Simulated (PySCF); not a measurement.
Trends in electronic spectra. Method used: TDDFT B3LYP/def2-SVPD, vertical, gas phase, core orbitals frozen in the response in PySCF. Geometries: PBE0-D3(BJ)/def2-SVP; one conformer of each isolated species. Triplets are in the Tamm–Dancoff approximation. Relativistic effects are left out although some hold elements past zinc.

Question: Rank by computed lowest singlet excitation energy, highest first.
A. `CC(C)[C@H](C)CC[SiH3]`
B. `C(/S[C@H](C#N)C)=C\F`
C. `C(=O)OCC(O)=O`
D. `CC(F)(F)C1=C(F)C(=O)OC1=O`
E. `C=CO[SiH2]C[SiH3]`
F. `CS[SiH]1CCOCC1`
G. `C=Cc1ccc(Br)cc1`

Answer: A (7.38 eV), C (5.90 eV), E (5.65 eV), F (5.38 eV), B (4.73 eV), G (4.53 eV), D (3.88 eV).

| SMILES | S1 (eV) | α (au) | gap (eV) | f (S1) | LUMO (eV) | S1 mainly |
| --- | --- | --- | --- | --- | --- | --- |
| CC(C)[C@H](C)CC[SiH3] | 7.38 | 116.4 | 8.22 | 0.013 | 0.20 | H→L (98%) |
| O=COCC(=O)O | 5.90 | 51.0 | 7.72 | 0.002 | -0.61 | H→L+1 (50%) |
| C=CO[SiH2]C[SiH3] | 5.65 | 98.8 | 6.44 | 0.002 | -0.16 | H→L (85%) |
| CS[SiH]1CCOCC1 | 5.38 | 109.9 | 6.47 | 0.003 | -0.07 | H→L (96%) |
| C[C@@H](C#N)S/C=C/F | 4.73 | 85.6 | 5.91 | 0.003 | -1.29 | H→L (98%) |
| C=Cc1ccc(Br)cc1 | 4.53 | 125.4 | 4.81 | 0.287 | -1.62 | H→L (66%) |
| CC(F)(F)C1=C(F)C(=O)OC1=O | 3.88 | 80.9 | 5.24 | 0.000 | -3.86 | H→L (98%) |

H and L stand for HOMO and LUMO.

Mean S1 by what the SMILES shows (count): single bonds only 6.38 eV (2); a double or triple bond but no aromatic ring 5.04 eV (4).

- `CC(C)[C@H](C)CC[SiH3]`: Löwdin shares by element: HOMO carbon 50% or more, silicon 15% (atoms not listed hold the other 35%); LUMO silicon 22%, carbon 20% or more (atoms not listed hold the other 58%).
- `O=COCC(=O)O`: Löwdin shares by element: HOMO oxygen 72% or more, carbon 6% or more (atoms not listed hold the other 22%); LUMO (one of a set within 0.03 eV) carbon 46% or more, oxygen 41% or more.
- `C=CO[SiH2]C[SiH3]`: Löwdin shares by element: HOMO carbon 63% or more, oxygen 23%; LUMO silicon 41%, carbon 10% or more, hydrogen 8% or more (atoms not listed hold the other 41%).
- `CS[SiH]1CCOCC1`: Löwdin shares by element: HOMO sulfur 67%, carbon 10% or more, silicon 8% (atoms not listed hold the other 15%); LUMO sulfur 38%, carbon 15% or more, silicon 10%, hydrogen 6% or more (atoms not listed hold the other 30%).
- `C[C@@H](C#N)S/C=C/F`: Löwdin shares by element: HOMO sulfur 70%, carbon 16% or more; LUMO carbon 57% or more, sulfur 18% (atoms not listed hold the other 26%).
- `C=Cc1ccc(Br)cc1`: Löwdin shares by element: HOMO carbon 44% or more, bromine 18% (atoms not listed hold the other 39%); LUMO carbon 58% or more (atoms not listed hold the other 42%).
- `CC(F)(F)C1=C(F)C(=O)OC1=O`: Löwdin shares by element: HOMO oxygen 78%, carbon 6% or more (atoms not listed hold the other 17%); LUMO carbon 47% or more, oxygen 16% or more (atoms not listed hold the other 37%).

Run times: 7 timed runs behind this (TDDFT B3LYP/def2-SVPD; inputs of 11 to 26 atoms) took 27 s to 9.1 min of wall time each (median 54 s), on 1 to 2 threads of various AMD EPYC and Arm Neoverse processors (where recorded). Some hosts were shared with other jobs, which can slow a run.
